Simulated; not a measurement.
Results of a calculation; reference values are marked as such.
Species: the terbium ion Tb3+. Configuration: [Xe] 4f8.

Code: a radial shooting solver on a logarithmic mesh with Libxc functionals. Model: Dirac Kohn-Sham, HCTH/407, spin-unpolarised, spherical densities, finite nucleus; open shells are shared between the two j in proportion to 2j + 1; Fermi nuclear charge, rms radius 5.06 fm.

Energy parts (eV):
total: -319008.41
kinetic: 348787.22
electron-nucleus: -783238.21
Hartree: 122612.94
exchange-correlation: -7170.37

Orbitals (lengths in bohr, moments of r in powers of bohr; <r^-3> diverges for s and p1/2; r(max) is where P^2 peaks):
orbital,occ.,eigenvalue (eV),<1/r>,<r^-3>,<r^2>,r(max)
1s1/2,2,-51814.39,73.05,-,0.0006322,0.01365
2s1/2,2,-8621.182,17.47,-,0.009832,0.07769
2p1/2,2,-8198.262,17.45,-,0.007123,0.05858
2p3/2,4,-7451.784,15.35,10440,0.008352,0.06451
3s1/2,2,-1939.607,6.379,-,0.06536,0.2200
3p1/2,2,-1755.143,6.297,-,0.06073,0.2072
3p3/2,4,-1600.850,5.763,2233,0.06773,0.2197
3d3/2,4,-1282.351,5.645,377.1,0.05382,0.1741
3d5/2,6,-1248.612,5.513,333.8,0.05577,0.1776
4s1/2,2,-410.8832,2.669,-,0.3300,0.5047
4p1/2,2,-338.3940,2.564,-,0.3461,0.5082
4p3/2,4,-303.8608,2.382,500.7,0.3844,0.5348
4d3/2,4,-184.1652,2.165,72.05,0.4378,0.5406
4d5/2,6,-177.8863,2.120,62.85,0.4528,0.5492
5s1/2,2,-76.8958,1.030,-,1.884,1.169
5p1/2,2,-56.5912,0.9176,-,2.333,1.269
5p3/2,4,-51.6965,0.8562,70.27,2.622,1.343
4f5/2,3.42857,-35.7148,1.599,9.239,0.8524,0.5456
4f7/2,4.57143,-34.8465,1.580,8.898,0.8771,0.5504
5d3/2,0,-25.2333,0.6070,5.526,5.099,1.737
5d5/2,0,-24.7610,0.5952,4.788,5.277,1.769
6s1/2,0,-22.9262,0.4192,-,10.29,2.861
6p1/2,0,-17.9749,0.3704,-,13.31,3.204
6p3/2,0,-17.0877,0.3561,13.18,14.43,3.332

The highest occupied level is 4f7/2 at -34.847 eV. For comparison, the ionisation energy in NIST's Atomic Spectra Database is 39.33 eV (semi-empirical). In exact Kohn-Sham theory the highest level is minus the ionisation energy, but local and semilocal functionals leave it too shallow, through self-interaction and a potential that decays too fast; potentials with the right tail come closer. Summed over all electrons, <r^2> = 34.35 bohr^2, which gives a Langevin (diamagnetic) susceptibility term of -27.2 x 10^-6 cm^3/mol. The electron density at the nucleus is 6.859e+05 e/bohr^3. The density falls to 0.001 e/bohr^3 at r = 3.21 bohr.

Beside tabulated values, note that spin-unpolarised runs miss the spin-polarisation part of the exchange energy of open shells.

The calculation behind this took 0.17 s on one thread of Arm Neoverse V2. The host was shared, so the time is rough.
